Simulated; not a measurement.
**Which is lower?**

Two relaxed structures of C3H4Si, closed shell (PBE0-D4/def2-TZVP; forces vanish, vibrations not checked).

A:

```tsv
atom	x (Å)	y (Å)	z (Å)
C1	-0.0113	2.4431	-0.4242
C2	0.2346	1.2975	-0.1334
C3	-0.4463	-1.6906	0.1201
Si4	0.6383	-0.3994	0.3123
H5	-0.2342	3.4532	-0.6828
H6	1.9991	-0.5517	0.8580
H7	-1.4427	-1.5574	-0.2832
H8	-0.1741	-2.7020	0.3979
```

B:

C1  (0.014, 2.234, -0.378)
C2  (0.287, 1.097, -0.079)
C3  (0.603, -0.224, 0.269)
Si4  (-0.450, -1.570, 0.098)
H5  (-0.224, 3.236, -0.642)
H6  (1.594, -0.402, 0.678)
H7  (-1.817, -1.451, -0.444)
H8  (-0.008, -2.920, 0.499)
(Å)

Computed with an electronic-structure code (basis: def2-TZVPP); correlated methods freeze the cores. B3LYP uses VWN-RPA correlation.

(1) Which structure is lower at CCSD(T), and by how much? (To be estimated.)

T1 diagnostic: at most 0.016. The restricted Hartree–Fock reference is unstable towards an unrestricted one at one or more of these structures.

Results:

(1) Computed: A, by 9.08 kcal/mol (electronic energy, against the other). By their contacts, A is C₃H₄Si (C#C[SiH]=C) and B is C₃H₄Si (C#CC=[SiH2]).

All methods give the same order:

```json
{"method": "PBE-D4", "E(B) − E(A) (kcal/mol)": "5.56"}
{"method": "r2SCAN-D4", "E(B) − E(A) (kcal/mol)": "7.11"}
{"method": "PBE0-D4", "E(B) − E(A) (kcal/mol)": "6.19"}
{"method": "B3LYP-D4", "E(B) − E(A) (kcal/mol)": "6.87"}
{"method": "wB97M-V", "E(B) − E(A) (kcal/mol)": "8.78"}
{"method": "HF", "E(B) − E(A) (kcal/mol)": "9.17"}
{"method": "MP2", "E(B) − E(A) (kcal/mol)": "8.69"}
{"method": "CCSD", "E(B) − E(A) (kcal/mol)": "9.25"}
{"method": "CCSD(T)", "E(B) − E(A) (kcal/mol)": "9.08"}
```

For scale, one of the runs: CCSD(T)/def2-TZVPP, 191 basis functions, launched by `dft run in.yaml --threads 2 --pin off --events-out ev --progress --plain --max-ram 4352MiB`. Time: 41 s of wall clock on 2 CPU threads of an Arm Neoverse V2; the host was shared. Peak host memory: 2 GiB.
